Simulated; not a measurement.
Reactions of `CB(C)N`.

Calculated with an electronic-structure code (gas phase, PBE0-D4/def2-TZVP geometries, no zero-point term in ΔE). CCSD(T)/CBS adds triple-zeta CCSD(T) − MP2 to the extrapolated MP2 energy (def2 sets, frozen cores). This one scheme is used for every species, atoms too. Functionals use def2-TZVPP. No spin–orbit coupling; open shells (•) take unrestricted orbitals. Spin–orbit coupling would lower the free atoms: a little for B, C. Bonds to Br are less sure, by a few kJ/mol each and by 10 to 20 or more in all where they break to atoms, as the def2 sets lack core-valence functions. Scalar relativity is left out up to krypton. Each species was taken in one conformer, which may not be the lowest.

| reaction | PBE-D4 (kcal/mol) | ωB97M-V (kcal/mol) | CCSD(T)/CBS(def2) (kcal/mol) |
| --- | --- | --- | --- |
| `CB(C)N` + `O[SiH3]` → `CB(C)O[SiH3]` + NH₃ | -0.6 | -1.6 | -1.9 |
| `CB(C)N` + HBr → `CB(N)Br` + CH₄ | -21.6 | -21.7 | -22.2 |
| `CB(C)N` + `BSC(O)O` → `BSC(O)OC` + `CBN` | 19.6 | 19.7 | 19.9 |
| `CB(C)N` → B• + 2 C• + 8 H• + N• | 1131.8 | 1118.0 | 1110.1 |
| `CB(C)N` → `CBNC` | 17.3 | 18.0 | 17.8 |
| `CB(C)N` + H₂S → `CB(N)S` + CH₄ | -17.1 | -15.9 | -16.2 |
| `CB(C)N` → `BN(C)C` | 33.1 | 33.9 | 33.2 |
| `CB(C)N` + `[OH]`• → `[CH2]B(C)N`• + H₂O | -22.9 | -19.7 | -21.7 |
| `CB(C)N` + HCl → `CB(C)Cl` + NH₃ | 6.4 | 6.7 | 6.5 |
| `CB(C)N` + CH₃SH → `CSB(C)N` + CH₄ | -17.5 | -16.3 | -16.8 |

Largest T1 diagnostic: 0.014, for `BSC(O)O`.

Wall-clock times of runs on species here (2 to 14 atoms): PBE-D4/def2-TZVPP single point (21 runs), 0.2 to 6.5 s each on 2 to 4 threads, plus one NVIDIA H100 GPU for one of the runs; PBE0-D4/def2-TZVP vibrational analysis (18 runs), 0.8 s to 5.7 min each on 2 to 4 threads. They ran on various AMD EPYC, Arm Neoverse and Intel Xeon processors (where recorded). Some hosts and some GPUs were shared with other jobs. The program was a development build.
